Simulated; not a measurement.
Problem. The mean radii <r> (bohr) of the occupied orbitals of an atom or ion are listed with their occupations. All-electron calculation, Dirac Kohn-Sham, BLYP, spin-unpolarised, spherical densities, finite nucleus; Fermi nuclear charge, rms radius of each element as measured or else 0.836 A^(1/3) + 0.57 fm. Program: a radial shooting solver on a logarithmic mesh with Libxc functionals.

| orbital | occ. | <r> |
|---|---|---|
| 1s1/2 | 2 | 0.01220 |
| 2s1/2 | 2 | 0.05001 |
| 2p1/2 | 2 | 0.03999 |
| 2p3/2 | 4 | 0.05100 |
| 3s1/2 | 2 | 0.1255 |
| 3p1/2 | 2 | 0.1166 |
| 3p3/2 | 4 | 0.1337 |
| 3d3/2 | 2 | 0.1136 |

Name the element and its charge. Open shells, if any, fill j = l - 1/2 first.

Solution. Z = 99, einsteinium, charge +79: Es79+ in [Ar] 3d2. The 1s radius gives Z: for a bare nucleus <r> = (2 gamma + 1)/(2Z) with gamma = sqrt(1 - (Z/c)^2), 0.01203 bohr for Z = 99, and screening makes it slightly larger (0.01220 here). The occupations add up to 20, and the charge is Z minus that.

The run behind this took 0.06 s of wall time on one thread (processor not recorded).
